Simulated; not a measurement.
Reaction (formal exchange of groups at a Te–C bond): `CC(F)[TeH]` + `CC[SiH3]` → `CC([SiH3])[TeH]` + `CCF`

Computed with an electronic-structure code on PBE0-D4/def2-TZVP structures; ΔE is electronic, products minus reactants. CCSD(T)/CBS adds triple-zeta CCSD(T) − MP2 to the extrapolated MP2 energy (def2 sets, frozen cores). Functionals use def2-TZVPP. B3LYP here is the variant with VWN-RPA as its local correlation; programs differ in this. def2 core potentials past Kr. For Te outer-core shells are correlated without core-valence functions, which leaves a few kJ/mol of doubt a bond.

`CC(F)[TeH]`:

```xyz
9

C    -0.226    0.697    0.684
C     0.188   -0.642    0.153
F     1.219   -1.152    0.912
Te    0.951   -0.586   -1.892
H     0.602    1.405    0.643
H    -1.053    1.096    0.094
H    -0.558    0.594    1.722
H    -0.625   -1.370    0.171
H    -0.498   -0.042   -2.487
```

`CC[SiH3]`:

Z-matrix (Å, degrees):
```
C
C 1 1.526
H 1 1.093 2 111.4
H 1 1.093 2 111.6 3 120.1
H 1 1.093 2 111.4 3 -119.8
Si 2 1.876 1 113.4 3 59.9
H 2 1.095 1 110.5 3 -178.6
H 2 1.095 1 110.5 3 -61.7
H 6 1.489 2 110.4 1 -59.6
H 6 1.489 2 110.4 1 59.7
H 6 1.489 2 111.1 1 -180.0
```

`CC([SiH3])[TeH]`:

Z-matrix (Å, degrees):
```
C
C 1 1.523
H 1 1.094 2 110.3
H 1 1.094 2 112.0 3 -119.6
H 1 1.094 2 111.6 3 119.4
Si 2 1.876 1 112.9 3 -60.9
Te 2 2.167 1 108.1 3 178.3
H 2 1.092 1 110.2 3 63.2
H 6 1.486 2 109.3 1 -56.5
H 6 1.493 2 109.7 1 62.7
H 6 1.486 2 110.7 1 -177.6
H 7 1.658 2 94.4 1 178.2
```

`CCF`:

```xyz
8

C    -0.062   -0.307   -0.703
C     0.027    0.234    0.697
F     0.645    1.475    0.690
H    -0.550   -1.285   -0.693
H     0.932   -0.422   -1.137
H    -0.645    0.362   -1.340
H     0.617   -0.421    1.345
H    -0.964    0.365    1.142
```

| level | ΔE (kJ/mol) | difference from CCSD(T)/CBS |
| --- | --- | --- |
| PBE-D4 | -10.0 | 8.8 |
| r2SCAN-D4 | -9.5 | 9.3 |
| PBE0-D4 | -13.5 | 5.3 |
| B3LYP-D4 | -12.3 | 6.5 |
| ωB97X-V | -12.4 | 6.4 |
| ωB97M-V | -12.8 | 6.0 |
| B2PLYP | -12.3 | 6.5 |
| PBE | -6.5 | 12.3 |
| r2SCAN | -8.7 | 10.1 |
| PBE0 | -10.3 | 8.5 |
| B3LYP | -6.4 | 12.4 |
| HF/def2-TZVPP | -13.6 | 5.2 |
| MP2/def2-TZVPP | -22.2 | -3.4 |
| SCS-MP2/def2-TZVPP | -19.8 | -1.0 |
| CCSD/def2-TZVPP | -16.8 | 2.0 |
| CCSD(T)/def2-TZVPP | -17.4 | 1.4 |
| HF/def2-QZVPP | -14.0 | 4.8 |
| MP2/def2-QZVPP | -23.1 | -4.3 |
| SCS-MP2/def2-QZVPP | -20.7 | -1.9 |
| HF/CBS(def2) | -14.0 | 4.8 |
| MP2/CBS(def2) | -23.6 | -4.8 |
| CCSD/CBS(def2) | -18.2 | 0.6 |
| CCSD(T)/CBS | -18.8 | 0 |

Largest T1 diagnostic among the species: 0.011.

In def2-TZVPP, CCSD(T) changes the Hartree–Fock value by −3.8 kJ/mol (the triples alone add −0.6 kJ/mol) and MP2 changes it by −8.6 kJ/mol. From PBE to PBE0 (25 % exact exchange), in def2-TZVPP and without D4, ΔE moves by −3.9 kJ/mol.

CCSD(T)/CBS has its own doubt, a few kJ/mol and more with outer-core shells, so smaller differences from it don't rank the levels.

Wall times of runs on species here (8 to 12 atoms): PBE0-D4/def2-TZVPP single point (4 runs), 1.6 to 3.6 s each; B3LYP-D4/def2-TZVPP single point (4 runs), 2 to 5.5 s each; wB97X-V/def2-TZVPP single point (4 runs), 4.9 to 9.5 s each; wB97M-V/def2-TZVPP single point (4 runs), 6.5 to 14 s each; PBE0-D4/def2-TZVP relaxation (4 runs), 9.5 to 39 s each; PBE0-D4/def2-TZVP vibrational analysis (3 runs), 30 s to 2.1 min each. They ran on 2 to 4 threads of Arm Neoverse V1 or virtual AMD Turin (where recorded). Some hosts were shared, and the program was a development build.
